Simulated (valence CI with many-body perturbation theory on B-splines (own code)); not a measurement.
Values are calculated unless marked as measured or tabulated.
**From CI to CI+MBPT in Ts⁸⁶⁺**

Method: configuration interaction combined with many-body perturbation theory (CI+MBPT): three valence electrons over a frozen Dirac-Fock core [Ar] 3d10, radial functions for each j: 11 s, 11 p, 9 d, 7 f, 5 g, 2 h, 1 i, with the one-electron correlation potential Σ1, the two-electron term Σ2, the three-electron term Σ3, Breit, model QED; selected CI, second order for the rest (own B-spline code, finite nucleus).

No measured spectrum was set against this ion. As an estimate, large intervals hold to a few tenths of a per cent, small ones and those within an open d or f shell to about a per cent. The list stops below the first excitations out of the core. The start configuration was taken from a lighter ion of the sequence.

Each rung adds one term. CI alone is the Dirac-Coulomb CI over the frozen core; QED comes last and gives the full result, which names the levels. Energies are above (4s^2 4p1/2) J=1/2 on the same rung, in eV.

Levels are named by their leading jj configuration (3d3/2^4 stands for four electrons in 3d with j = 3/2), which in mixed levels can hold well under half, so a name can repeat and another be missing. Letters in brackets count levels of one name in rising energy.

```
                     Level  CI alone     Σ1     Σ2     Σ3   Breit     QED    Full
        (4s 4p1/2^2) J=1/2     220.3  -0.39  -0.15  +0.02   +8.19   -6.73   221.3
        (4s^2 4p3/2) J=3/2    1273.3  +1.09  +0.51  +0.01  -13.70   -0.10  1261.1
(4s 4p1/2 4p3/2) J=3/2 [a]    1464.4  +0.70  +1.12  +0.05   -5.73   -6.78  1453.7
    (4s 4p1/2 4p3/2) J=5/2    1482.6  +0.70  +0.67  +0.04   -6.23   -6.79  1471.0
(4s 4p1/2 4p3/2) J=3/2 [b]    1503.3  +0.70  +0.05  +0.01   -6.23   -6.64  1491.2
    (4s 4p1/2 4p3/2) J=1/2    1506.6  +0.71  -0.36  +0.02   -5.84   -6.78  1494.4
        (4s^2 4d3/2) J=3/2    1607.0  +0.56  -0.68  +0.01  -13.73   -2.88  1590.2
     (4p1/2^2 4p3/2) J=3/2    1723.5  +0.31  -0.24  +0.04   +1.86  -13.28  1712.2
(4s 4p1/2 4d3/2) J=3/2 [a]    1780.2  +0.16  +0.87  +0.05   -5.67   -9.47  1766.2
    (4s 4p1/2 4d3/2) J=5/2    1798.6  +0.16  +0.51  +0.03   -6.29   -9.41  1783.6
        (4s^2 4d5/2) J=5/2    1820.1  +0.90  -0.38  +0.01  -16.82   -2.34  1801.4
    (4s 4p1/2 4d3/2) J=1/2    1823.8  +0.17  -0.65  +0.02   -5.80   -9.40  1808.2
(4s 4p1/2 4d3/2) J=3/2 [b]    1829.3  +0.17  -0.72  +0.01   -5.82   -9.51  1813.4
(4s 4p1/2 4d5/2) J=5/2 [a]    2012.6  +0.51  +0.25  +0.04   -8.80   -9.01  1995.6
    (4s 4p1/2 4d5/2) J=7/2    2028.2  +0.52  -0.11  +0.03   -9.51   -8.97  2010.2
     (4p1/2^2 4d3/2) J=3/2    2033.2  -0.22  -0.13  +0.03   +2.40  -16.09  2019.2
(4s 4p1/2 4d5/2) J=5/2 [b]    2038.4  +0.51  -0.23   0.00   -9.02   -9.00  2020.7
    (4s 4p1/2 4d5/2) J=3/2    2040.8  +0.51  -0.49  +0.02   -8.62   -9.05  2023.2
        (4s^2 4f5/2) J=5/2    2146.8  +0.77  -0.40  -0.04  -18.13   -2.95  2126.0
```

The middle columns are the shifts that each term adds.

Task: How does the ionisation energy move along the ladder, and which term matters most?

Result: CI alone 8916.4, + Σ1 8919.4, + Σ2 8920.0, + Σ3 8920.0, + Breit 8897.7, + QED 8895.3 eV. The largest step is Breit, -22.2 eV.

Run time: the calculation behind this took 78 s (wall time) on one thread of Intel Xeon 6975P-C (Granite Rapids). The host was shared with other jobs, which can slow a run.
